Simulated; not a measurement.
Reactions of CH6BFSi, SMILES `BC[SiH2]F`.

Calculated with an electronic-structure code (gas phase, PBE0-D4/def2-TZVP geometries, no zero-point term in ΔE). CCSD(T)/CBS is the MP2 limit (def2-TZVPP, def2-QZVPP) plus CCSD(T) − MP2 in def2-TZVPP, frozen cores. This one scheme is used for every species. Triplets are unrestricted, without spin–orbit coupling. One conformer a species, not always the lowest.

(1) Order these by ΔE at CCSD(T)/CBS, lowest first. (Estimate.)
A. `BC[SiH2]F` → `BC` + `F[SiH]`
B. `BC[SiH2]F` → `B[SiH2]F` + `[CH2]` (triplet)
C. `BC[SiH2]F` + `[SiH3]N[SiH3]` → `F[SiH2]N([SiH3])[SiH3]` + `BC`
D. `BC[SiH2]F` + NH₃ → `NC[SiH2]F` + BH₃

Largest T1 diagnostic: 0.015, for `F[SiH]`.

Answers

(1) C (-0.64 eV), D (+1.27 eV), A (+2.31 eV), B (+5.47 eV).

Wall-clock times of runs on species here: PBE0-D4/def2-TZVP vibrational analysis (10 runs), 1.9 s to 3.6 min each. They ran on 2 to 4 threads of various AMD EPYC, Arm Neoverse and Intel Xeon processors (where recorded). Some shared hosts; development build.
